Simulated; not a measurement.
Values are calculated unless marked as measured or tabulated.
Mg III, configuration [Ne]. Level of theory: scalar-relativistic Kohn-Sham, r2SCAN, spin-polarised, spherical densities, finite nucleus; meta-GGA in the generalised Kohn-Sham scheme; Fermi nuclear charge, rms radius 3.057 fm (a radial shooting solver on a logarithmic mesh with Libxc functionals).

Local quantities along the radius. ELF = 1/(1 + alpha^2) is the electron localisation function; alpha = (tau - tau_W)/tau_unif compares the Pauli kinetic energy density with that of the uniform gas (summed over spins); r v_xc is r times the local exchange-correlation potential of spin up (hartree bohr, multiplicative part alone); s = |grad rho|/(2 (3 pi^2)^(1/3) rho^(4/3)) is the reduced gradient. tau is taken from the large components.

r (bohr)    ELF     alpha    r v_xc       s
0.007665  1.000  0.007934   -0.1184  0.4140
0.009437  1.000  0.008374   -0.1370  0.4168
0.01153   1.000  0.008940   -0.1582  0.4213
0.01419   1.000  0.009732   -0.1842  0.4281
0.01733   1.000   0.01077   -0.2135  0.4371
0.02134   1.000   0.01227   -0.2486  0.4495
0.02607   1.000   0.01433   -0.2871  0.4650
0.03209   1.000   0.01748   -0.3318  0.4859
0.0392    1.000   0.02212   -0.3788  0.5118
0.04826   0.999   0.02990   -0.4307  0.5468
0.05895   0.998   0.04266   -0.4820  0.5904
0.072     0.996   0.06578   -0.5330  0.6468
0.08864   0.987    0.1135   -0.5858  0.7219
0.1083    0.957    0.2120   -0.6404  0.8105
0.1333    0.835    0.4452   -0.6750  0.9079
0.1628    0.532    0.9375   -0.5015  0.9604
0.2005    0.245     1.758   -0.4984  0.8628
0.2448    0.187     2.087   -0.5657  0.5862
0.3015    0.320     1.459   -0.6392  0.3429
0.3682    0.588    0.8371   -0.8442  0.2982
0.4533    0.780    0.5308   -0.9224  0.3719
0.5537    0.851    0.4178   -0.9699  0.4869
0.6817    0.867    0.3910   -0.9976  0.6437
0.8327    0.845    0.4280   -0.9719  0.8538
1.017     0.772    0.5434   -0.8990   1.173
1.252     0.597    0.8223   -0.7014   1.731
1.529     0.318     1.463   -0.2492   2.713
1.883     0.085     3.283  -0.09643   4.764
2.3       0.012     8.903   -0.1497   9.156

On this mesh the ELF has minima near r = 0.24 bohr, which separate the shells, and maxima near 0.68 (0.87).

The run behind this took 0.09 s of wall time on one thread of Arm Neoverse V2. The host was shared, so the time is rough.
